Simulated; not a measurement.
Rg, configuration [Rn] 5f14 6d10 7s1 (a chosen configuration; the ground configuration is not known). Calculated with a radial shooting solver on a logarithmic mesh with Libxc functionals: scalar-relativistic Kohn-Sham, LDA (Slater exchange, Perdew-Wang correlation), spin-unpolarised, spherical densities, point nucleus.

Unscreened Slater integrals over Kohn-Sham orbitals (hartree).

F0(6d,6d): 0.48894
F2(6d,6d): 0.25293
F4(6d,6d): 0.16699
F0(6d,7s): 0.39947
G2(6d,7s): 0.14575
F0(6d,6p): 0.57779
F2(6d,6p): 0.27261
G1(6d,6p): 0.29953
G3(6d,6p): 0.18775
F0(6d,5f): 0.62567
F2(6d,5f): 0.17611
F4(6d,5f): 0.085874
G1(6d,5f): 0.058302
G3(6d,5f): 0.052269
G5(6d,5f): 0.042141
F0(7s,7s): 0.35441
F0(7s,6p): 0.43654
G1(7s,6p): 0.047675
F0(7s,5f): 0.45630
G3(7s,5f): 0.017410
F0(6p,6p): 0.75092
F2(6p,6p): 0.41083
F0(6p,5f): 0.88162
F2(6p,5f): 0.35629
G2(6p,5f): 0.17202
G4(6p,5f): 0.13713
F0(5f,5f): 1.2353
F2(5f,5f): 0.62942
F4(5f,5f): 0.41974
F6(5f,5f): 0.31201

The run behind this took 0.2 s of wall time on one thread (processor not recorded).
